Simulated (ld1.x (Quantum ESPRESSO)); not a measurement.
## PBE TM dataset for hafnium, fully relativistic all-electron reference.

```json
{"Element": "hafnium (Hf)", "Generator": "ld1.x (Quantum ESPRESSO) 7.5", "Type": "norm-conserving Troullier–Martins (Kleinman–Bylander form)", "Functional": "PBE", "Relativity": "fully relativistic", "Frozen core": "[Kr] 4d10", "Valence charge": "26", "Reference configuration": "4f14 5s2 5p6 5d2 6s2 6p0", "Partial waves": "5p (bound): rc 1.85 bohr; 5d (bound): rc 2.45 bohr; 4f (bound): rc 0.50 bohr; 5s (bound): rc 1.05 bohr", "Local potential": "the s channel", "Core correction": "a·sin(br)/r model core inside 0.50 bohr"}
```

Open shells are filled in proportion to 2j + 1 (rel_dist='average').

Occupied shells without a wave of their own: 6s. They enter only through the test configuration that unscreens the potential, and ld1.x also counts them in the model core charge.

All-electron outer shells of the reference configuration (PBE, scalar-relativistic, ld1.x):

```csv
shell,level (eV),outermost node (bohr),outermost maximum (bohr)
4p,-379.08,0.25,0.46
4d,-206.67,0.23,0.47
5s,-67.02,0.55,1.01
5p,-35.57,0.60,1.16
4f,-16.83,–,0.45
6s,-5.11,1.37,2.89
5d,-2.69,0.67,1.69
6p,-1.40,1.66,4.05
```

(1) Does this generation succeed?

Results:

(1) No. ld1.x (Quantum ESPRESSO) 7.5 stopped with "run_pseudo: Errors in PS-KS equation": the pseudo-atom solver did not find the valence states with the expected number of nodes, which is the usual sign of a ghost state.

The run behind this lasted 0.75 s of wall time on one thread (processor not recorded).
